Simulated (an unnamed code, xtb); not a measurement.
**Two isomers of CH8GeSSi**

Structure a: `C[Si@@H](S)[GeH3]`, a singlet. Structure b: `C[SiH2][GeH2][SH]`, a singlet. Both are isolated molecules in the gas phase, relaxed with B3LYP/def2-SVP; the shapes shown needn't be the lowest conformers.

a (Å):

```yaml
atoms:
  - { symbol: C, position_ang: [0.0352, -0.2921, 1.8596] }
  - { symbol: Ge, position_ang: [-1.4077, 1.3867, -0.9356] }
  - { symbol: S, position_ang: [1.6983, -0.6966, -1.0580] }
  - { symbol: Si, position_ang: [0.5170, 0.5780, 0.2540] }
  - { symbol: H, position_ang: [-0.6345, -1.1451, 1.6659] }
  - { symbol: H, position_ang: [-0.4869, 0.4066, 2.5345] }
  - { symbol: H, position_ang: [0.9332, -0.6699, 2.3738] }
  - { symbol: H, position_ang: [1.4439, 1.7105, 0.5445] }
  - { symbol: H, position_ang: [0.6971, -1.5699, -1.3207] }
  - { symbol: H, position_ang: [-2.2469, 0.1930, -1.4497] }
  - { symbol: H, position_ang: [-0.9873, 2.2320, -2.1561] }
  - { symbol: H, position_ang: [-2.3268, 2.2523, -0.0408] }
```

b (Å):

```json
{"atom": "C", "x (Å)": "0.2922", "y (Å)": "0.5446", "z (Å)": "1.2359"}
{"atom": "Ge", "x (Å)": "-1.6817", "y (Å)": "0.8713", "z (Å)": "-1.6688"}
{"atom": "S", "x (Å)": "-3.4765", "y (Å)": "1.4373", "z (Å)": "-0.3969"}
{"atom": "Si", "x (Å)": "0.3176", "y (Å)": "1.4047", "z (Å)": "-0.4456"}
{"atom": "H", "x (Å)": "-0.6413", "y (Å)": "0.7832", "z (Å)": "1.7693"}
{"atom": "H", "x (Å)": "1.1429", "y (Å)": "0.8695", "z (Å)": "1.8559"}
{"atom": "H", "x (Å)": "0.3493", "y (Å)": "-0.5492", "z (Å)": "1.1192"}
{"atom": "H", "x (Å)": "1.5199", "y (Å)": "1.0066", "z (Å)": "-1.2407"}
{"atom": "H", "x (Å)": "0.3494", "y (Å)": "2.8900", "z (Å)": "-0.2772"}
{"atom": "H", "x (Å)": "-1.7801", "y (Å)": "1.5651", "z (Å)": "-3.0495"}
{"atom": "H", "x (Å)": "-1.8734", "y (Å)": "-0.6476", "z (Å)": "-1.8764"}
{"atom": "H", "x (Å)": "-3.1330", "y (Å)": "2.7426", "z (Å)": "-0.2926"}
```

Quicker runs give these differences E(b) − E(a): GFN2-xTB −6.2 kcal/mol; HF/STO-3G +2.0 kcal/mol (at GFN2-xTB geometries); r2SCAN-D4/def2-SVP +2.4 kcal/mol (at GFN2-xTB geometries).

Task: Estimate which is lower in electronic energy at CCSD(T)/def2-SVP + ΔMP2/def2-TZVPP, and by roughly how much.

Result: The CCSD(T)/def2-SVP + ΔMP2/def2-TZVPP calculation puts structure a lower, by 3.0 kcal/mol.

Level by level:

```json
{"level": "GFN2-xTB", "geometry": "GFN2-xTB", "E(b) − E(a) (kcal/mol)": "−6.2", "departure from the last row (kcal/mol)": "−9.1", "job, with rough time for the two": "optimisation"}
{"level": "HF/STO-3G", "geometry": "GFN2-xTB", "E(b) − E(a) (kcal/mol)": "+2.0", "departure from the last row (kcal/mol)": "−1.0", "job, with rough time for the two": "single point, 0.84 s"}
{"level": "r2SCAN-D4/def2-SVP", "geometry": "GFN2-xTB", "E(b) − E(a) (kcal/mol)": "+2.4", "departure from the last row (kcal/mol)": "−0.5", "job, with rough time for the two": "single point, 5 s"}
{"level": "B3LYP/def2-SVP", "geometry": "B3LYP/def2-SVP", "E(b) − E(a) (kcal/mol)": "+2.0", "departure from the last row (kcal/mol)": "−1.0", "job, with rough time for the two": "optimisation, 82 s"}
{"level": "HF/def2-SVP", "geometry": "B3LYP/def2-SVP", "E(b) − E(a) (kcal/mol)": "+1.7", "departure from the last row (kcal/mol)": "−1.2", "job, with rough time for the two": "part of the CCSD(T) run"}
{"level": "MP2/def2-SVP", "geometry": "B3LYP/def2-SVP", "E(b) − E(a) (kcal/mol)": "+2.9", "departure from the last row (kcal/mol)": "−0.1", "job, with rough time for the two": "part of the CCSD(T) run"}
{"level": "CCSD(T)/def2-SVP", "geometry": "B3LYP/def2-SVP", "E(b) − E(a) (kcal/mol)": "+2.5", "departure from the last row (kcal/mol)": "−0.4", "job, with rough time for the two": "single point"}
{"level": "CCSD(T)/def2-SVP + ΔMP2/def2-TZVPP", "geometry": "B3LYP/def2-SVP", "E(b) − E(a) (kcal/mol)": "+3.0", "departure from the last row (kcal/mol)": "", "job, with rough time for the two": "single point, 50 s"}
```

As drawn, b has 1 Ge–S, 1 Si–H in place of 1 S–Si, 1 Ge–H.

GFN2-xTB puts the two in the other order. The largest departure from CCSD(T)/def2-SVP + ΔMP2/def2-TZVPP is that of GFN2-xTB, 9.1 kcal/mol. The last row adds to CCSD(T) the change of the MP2 difference between the two basis sets, here +0.4 kcal/mol.

With thermal terms from frequencies at re-optimised GFN2-xTB minima (ideal gas, soft modes damped towards free rotors, one conformer each, 298.15 K, 1 atm): the zero-point term adds −0.2 kcal/mol; ΔH is +2.6 and ΔG +3.0 kcal/mol.

The correlated steps freeze 20 core orbitals; the filled d shell of Ge is correlated, in a basis made for valence electrons. Mirror images aren't counted in ΔG. Run with the unnamed code, xtb 6.7.1; the last row on 2 threads of Intel(R) Xeon(R) Platinum 8259CL CPU @ 2.50GHz (Skylake/Cascade Lake) on a shared host.
